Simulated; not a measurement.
Calculated with an electronic-structure code (gas phase, PBE0-D4/def2-TZVP geometries, no zero-point term in ΔE). CCSD(T)/CBS adds triple-zeta CCSD(T) − MP2 to the extrapolated MP2 energy (def2 sets, frozen cores). Functionals use def2-TZVPP. B3LYP here is the variant with VWN-RPA as its local correlation; programs differ in this. For Se outer-core shells are correlated without core-valence functions, which leaves a few kJ/mol of doubt a bond. Scalar relativity is left out up to krypton. Each species was taken in one conformer, which may not be the lowest.

Consider the ligand exchange at the Si–C bond: `OC(F)([SiH3])[SeH]` + `O[SiH](S)Cl` → `[SiH3]O[SiH](S)Cl` + `OC(F)[SeH]`.

`OC(F)([SiH3])[SeH]`:

Cartesian coordinates in Å:
```
O 0.028 0.829 1.643
C 0.475 0.247 0.479
F 1.473 -0.669 0.773
Si -0.874 -0.634 -0.553
Se 1.248 1.752 -0.532
H -0.482 0.182 2.144
H -0.262 -1.198 -1.779
H -1.936 0.345 -0.880
H -1.440 -1.726 0.290
H 1.770 0.872 -1.585
```

`O[SiH](S)Cl`:

Z-matrix (Å, degrees):
```
Si
S 1 2.127
Cl 1 2.054 2 108.5
O 1 1.628 2 108.5 3 -122.4
H 1 1.471 2 114.2 3 119.7
H 2 1.343 1 93.9 3 -32.2
H 4 0.960 1 118.1 2 53.6
```

`[SiH3]O[SiH](S)Cl`:

Cartesian coordinates in Å:
```
Si 1.304 -1.168 -0.182
O 0.267 -0.049 -0.796
Si -0.827 1.082 -0.425
S -2.512 0.310 0.606
Cl 0.101 2.506 0.725
H 2.637 -0.550 0.015
H 1.398 -2.283 -1.152
H 0.791 -1.670 1.120
H -1.321 1.698 -1.667
H -1.837 0.123 1.754
```

`OC(F)[SeH]`:

```xyz
7

O     0.923   -1.052   -0.523
C     0.402    0.142   -0.141
F     0.706    0.429    1.163
Se   -1.569    0.124   -0.339
H     0.481   -1.757   -0.033
H     0.838    0.918   -0.767
H    -1.780    1.197    0.640
```

Is it downhill or uphill in electronic energy at CCSD(T)/CBS, and by how much? (An estimate is asked.)

Computed: Downhill: ΔE = -1.37 eV.

What do these levels give: r2SCAN-D4, PBE0-D4, B3LYP-D4, ωB97M-V, PBE, r2SCAN, HF/def2-TZVPP, MP2/def2-TZVPP, CCSD/def2-TZVPP, CCSD(T)/def2-TZVPP, HF/def2-QZVPP, HF/CBS(def2)? (Best estimate.)

The program gave: r2SCAN-D4 -1.35, PBE0-D4 -1.31, B3LYP-D4 -1.41, ωB97M-V -1.36, PBE -1.21, r2SCAN -1.35, HF/def2-TZVPP -1.72, MP2/def2-TZVPP -1.42, CCSD/def2-TZVPP -1.45, CCSD(T)/def2-TZVPP -1.40, HF/def2-QZVPP -1.74, HF/CBS(def2) -1.74 eV.

Largest T1 diagnostic among the species: 0.012.

In def2-TZVPP, CCSD(T) changes the Hartree–Fock value by +0.32 eV (the triples alone add +0.05 eV) and MP2 changes it by +0.30 eV. From PBE to PBE0 (25 % exact exchange), in def2-TZVPP and without D4, ΔE moves by −0.11 eV.

Wall-clock times of runs on species here (7 to 10 atoms): PBE0-D4/def2-TZVPP single point (4 runs), 3.8 to 12 s each; B3LYP-D4/def2-TZVPP single point (4 runs), 6 to 14 s each; B97M-V/def2-TZVPP single point (3 runs), 7.5 to 29 s each; MP2/def2-QZVPP single point (4 runs), 19 to 69 s each; PBE0-D4/def2-TZVP relaxation (4 runs), 42 s to 4.2 min each; CCSD(T)/def2-TZVPP single point (4 runs), 72 s to 5.4 min each. They ran on 2 to 4 threads of various AMD EPYC and Arm Neoverse processors. The hosts were shared with other jobs. The program was a development build.
